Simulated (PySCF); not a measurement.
Cl3NbO, singlet, geometry from GFN2-xTB (such geometries of metal compounds can be far from the true shape) (all electrons, no relativity); WB97X/3-21G (PySCF).

This input is right and runs as meant.

PySCF was given this input:
```python
from pyscf import gto, scf, dft

mol = gto.Mole()
mol.atom = '''
    Nb    0.24007063   -0.10404666   -0.12692450
    O     1.62517328   -0.70435045   -0.85922341
    Cl    0.67383078    0.90501679    1.77581036
    Cl   -0.80064917    1.36296239   -1.38848845
    Cl   -1.21696291   -1.68558407    0.32313055
'''
mol.basis = '3-21g'
mol.verbose = 4
mol.build()

mf = dft.RKS(mol)
mf.xc = 'wb97x'
mf.kernel()
```

It converges to -5186.80540 Eh.

Edit:
```diff
 mf.xc = 'wb97x'
+mf.disp = 'd3-bj'
 mf.kernel()
```

Problem. Predict the outcome of the edited job.

Solution. The dispersion key is misspelt. The program stops before any SCF cycle: `ValueError: Unknown dispersion version d3-bj.`.

Edit:
```diff
 mol.basis = '3-21g'
+mol.max_memory = 4
 mol.build()
```

Problem. What happens when this is run?

Solution. max_memory was typed in GB, but PySCF reads MB. The program accepts it and gives the same energy as the correct input, -5186.80540 Eh, so here the slip does no harm.

Edit:
```diff
-    Cl   -0.80064917    1.36296239   -1.38848845
+Cl   -0.80064917    1.36296239
```

Problem. Predict the outcome of the edited job.

Solution. The z coordinate of atom 4 was lost. The program stops before any SCF cycle: `ValueError: Coordinates error in Cl   -0.80064917    1.36296239`.

Edit:
```diff
 mf = dft.RKS(mol)
-mf.xc = 'wb97x'
+mf.xc = 'wb7x'
 mf.kernel()
```

Problem. What happens when this is run?

Solution. The functional is misspelt as wb7x. The program stops before any SCF cycle: `KeyError: "LibXCFunctional: name 'WB7X' not found."`.
